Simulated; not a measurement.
The numbers below are computed, except where a source is named.
Ts I, configuration [Rn] 5f14 6d10 7s2 7p5 (a chosen configuration; the ground configuration is not known).

Level of theory: scalar-relativistic Kohn-Sham, SCAN, spin-polarised, spherical densities, finite nucleus; open shells are filled with parallel spins first (spin-orbit coupling, left out, can overturn this in heavy ions); meta-GGA in the generalised Kohn-Sham scheme; Fermi nuclear charge, rms radius 6.13 fm (estimated from 0.836 A^(1/3) + 0.57 fm) (a radial shooting solver on a logarithmic mesh with Libxc functionals).

Energy parts (eV):
| part | energy |
|---|---|
| total | -1439392.37 |
| kinetic | 1989588.05 |
| electron-nucleus | -3911253.53 |
| Hartree | 502513.05 |
| exchange-correlation | -20239.94 |

Orbitals (lengths in bohr, moments of r in powers of bohr):
| orbital | occ. | eigenvalue (eV) | <1/r> | <r^4> | <r^2> |
|---|---|---|---|---|---|
| 1s up | 1 | -217479.6 | 211.8 | 4.633e-08 | 0.0001192 |
| 1s down | 1 | -217479.6 | 211.8 | 4.633e-08 | 0.0001192 |
| 2s up | 1 | -45368.26 | 49.95 | 5.440e-06 | 0.001722 |
| 2s down | 1 | -45368.25 | 49.95 | 5.440e-06 | 0.001722 |
| 2p up | 3 | -32881.62 | 33.38 | 7.367e-06 | 0.001900 |
| 2p down | 3 | -32881.60 | 33.38 | 7.367e-06 | 0.001900 |
| 3s up | 1 | -12323.97 | 17.51 | 0.0001963 | 0.01133 |
| 3s down | 1 | -12323.96 | 17.51 | 0.0001963 | 0.01133 |
| 3p up | 3 | -9008.907 | 13.10 | 0.0003174 | 0.01422 |
| 3p down | 3 | -9008.895 | 13.10 | 0.0003174 | 0.01422 |
| 3d up | 5 | -7181.275 | 11.66 | 0.0002617 | 0.01229 |
| 3d down | 5 | -7181.264 | 11.66 | 0.0002617 | 0.01229 |
| 4s up | 1 | -3622.482 | 7.599 | 0.003642 | 0.05057 |
| 4s down | 1 | -3622.469 | 7.599 | 0.003642 | 0.05057 |
| 4p up | 3 | -2551.666 | 5.994 | 0.006311 | 0.06615 |
| 4p down | 3 | -2551.657 | 5.994 | 0.006311 | 0.06615 |
| 4d up | 5 | -1855.049 | 5.326 | 0.007742 | 0.07168 |
| 4d down | 5 | -1855.038 | 5.326 | 0.007742 | 0.07168 |
| 4f up | 7 | -1234.474 | 4.943 | 0.006854 | 0.06414 |
| 4f down | 7 | -1234.460 | 4.943 | 0.006854 | 0.06414 |
| 5s up | 1 | -992.3782 | 3.605 | 0.05109 | 0.1924 |
| 5s down | 1 | -992.3779 | 3.605 | 0.05110 | 0.1925 |
| 5p up | 3 | -633.4040 | 2.890 | 0.09682 | 0.2634 |
| 5p down | 3 | -633.4359 | 2.890 | 0.09684 | 0.2634 |
| 5d up | 5 | -374.2984 | 2.482 | 0.1606 | 0.3332 |
| 5d down | 5 | -374.3264 | 2.481 | 0.1607 | 0.3332 |
| 5f up | 7 | -140.9027 | 2.069 | 0.3236 | 0.4500 |
| 5f down | 7 | -140.8909 | 2.069 | 0.3239 | 0.4501 |
| 6s up | 1 | -205.1764 | 1.687 | 0.7896 | 0.7558 |
| 6s down | 1 | -205.2854 | 1.686 | 0.7921 | 0.7569 |
| 6p up | 3 | -103.3208 | 1.288 | 1.954 | 1.175 |
| 6p down | 3 | -103.5151 | 1.288 | 1.953 | 1.176 |
| 6d up | 5 | -31.5089 | 0.9582 | 6.765 | 2.074 |
| 6d down | 5 | -31.5574 | 0.9609 | 6.534 | 2.054 |
| 7s up | 1 | -24.8709 | 0.6823 | 24.68 | 4.068 |
| 7s down | 1 | -24.2910 | 0.6942 | 22.58 | 3.919 |
| 7p up | 3 | -6.8680 | 0.4456 | 128.7 | 8.986 |
| 7p down | 2 | -5.9450 | 0.4378 | 146.7 | 9.467 |

The highest occupied level is 7p down at -5.945 eV. Summed over all electrons, <r^2> = 97.05 bohr^2, which gives a Langevin (diamagnetic) susceptibility term of -76.9 x 10^-6 cm^3/mol. Spin moment in Bohr magnetons: 1.

Timing: the run behind this took 0.48 s of wall time on one thread (processor not recorded).
